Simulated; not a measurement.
`O=C([SiH3])O[SiH2]F` + `CC1(F)C=C1` → `FC1([SiH3])C=C1` + `CC(=O)O[SiH2]F`  (formal exchange of groups at the Si–C bond)

Program: an electronic-structure code. Geometries: PBE0-D4/def2-TZVP. ΔE: electronic, gas phase. CCSD(T)/CBS is the MP2 limit (def2-TZVPP, def2-QZVPP) plus CCSD(T) − MP2 in def2-TZVPP, frozen cores. Functionals use def2-TZVPP. B3LYP here is the variant with VWN-RPA as its local correlation; programs differ in this. Each species was taken in one conformer, which may not be the lowest.

Q: Is it downhill or uphill in electronic energy at CCSD(T)/CBS, and by how much? (Estimate.)

A: Computed: Downhill: ΔE = -0.20 eV.

Q: What do these levels give: PBE-D4, B3LYP-D4, PBE0, B3LYP, SCS-MP2/def2-TZVPP, CCSD(T)/def2-TZVPP? (An estimate is asked.)

A: The calculation gave: PBE-D4 -0.19, B3LYP-D4 -0.20, PBE0 -0.22, B3LYP -0.19, SCS-MP2/def2-TZVPP -0.19, CCSD(T)/def2-TZVPP -0.19 eV.

Largest T1 diagnostic among the species: 0.015.

Wall-clock times of runs on species here: PBE0-D4/def2-TZVP vibrational analysis (2 runs), 3.4 to 4.9 min each. They ran on 2 to 4 threads of Arm Neoverse N1 or Arm Neoverse V1. Shared hosts; development build.
